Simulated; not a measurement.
Reactions of `FC[SiH](F)Cl`.

Calculated with an electronic-structure code (gas phase, PBE0-D4/def2-TZVP geometries, no zero-point term in ΔE). CCSD(T)/CBS adds triple-zeta CCSD(T) − MP2 to the extrapolated MP2 energy (def2 sets, frozen cores). This one scheme is used for every species. DFT in def2-TZVPP. For Ge outer-core shells are correlated without core-valence functions, which leaves a few kJ/mol of doubt a bond. Scalar relativity is left out up to krypton. One conformer a species, not always the lowest.

```json
{"reaction": "`FC[SiH](F)Cl` + `C=CCCCl` → `FC[SiH](F)CCl` + `C=CCCl`", "CCSD(T)/CBS(def2) (eV)": "?"}
{"reaction": "`FC[SiH](F)Cl` → `FCCl` + `F[SiH]`", "CCSD(T)/CBS(def2) (eV)": "3.61"}
{"reaction": "`FC[SiH](F)Cl` + `[NH2][GeH3]` → `F[SiH](Cl)[NH][GeH3]` + `CF`", "CCSD(T)/CBS(def2) (eV)": "-1.11"}
{"reaction": "`FC[SiH](F)Cl` + H₂ → `FC[SiH2]F` + HCl", "CCSD(T)/CBS(def2) (eV)": "0.93"}
{"reaction": "`FC[SiH](F)Cl` + `O[SiH3]` → `O[SiH2][SiH](F)Cl` + `CF`", "CCSD(T)/CBS(def2) (eV)": "?"}
{"reaction": "`FC[SiH](F)Cl` + NH₃ → `N[SiH](F)CF` + HCl", "CCSD(T)/CBS(def2) (eV)": "0.34"}
{"reaction": "`FC[SiH](F)Cl` + `C#C` → `C#C[SiH](F)CF` + HCl", "CCSD(T)/CBS(def2) (eV)": "0.68"}
{"reaction": "`FC[SiH](F)Cl` → `C[Si](F)(F)Cl`", "CCSD(T)/CBS(def2) (eV)": "?"}
{"reaction": "`FC[SiH](F)Cl` + `C=[CH][GeH3]` → `C=[CH][GeH2][CH2]F` + `F[SiH2]Cl`", "CCSD(T)/CBS(def2) (eV)": "0.12"}
{"reaction": "`FC[SiH](F)Cl` → `F[Si]Cl` + `CF`", "CCSD(T)/CBS(def2) (eV)": "1.34"}
```

**Question.** Fill in the missing values. (Estimate.)

**Answer.** Computed: `FC[SiH](F)Cl` + `C=CCCCl` → `FC[SiH](F)CCl` + `C=CCCl`: +1.42 eV; `FC[SiH](F)Cl` + `O[SiH3]` → `O[SiH2][SiH](F)Cl` + `CF`: -0.04 eV; `FC[SiH](F)Cl` → `C[Si](F)(F)Cl`: -2.94 eV.

Largest T1 diagnostic: 0.015, for `F[SiH]`.

Wall times of runs on species here (2 to 12 atoms): PBE0-D4/def2-TZVPP single point (23 runs), 0.05 to 13 s each; PBE0-D4/def2-TZVP relaxation (22 runs), 0.15 to 92 s each; PBE0-D4/def2-TZVP vibrational analysis (19 runs), 0.15 s to 2.8 min each; CCSD(T)/def2-TZVPP single point (23 runs), 0.1 s to 6.2 min each. They ran on 2 to 4 threads of various AMD EPYC, Arm Neoverse and Intel Xeon processors (where recorded). Some hosts were shared with other jobs. The program was a development build.
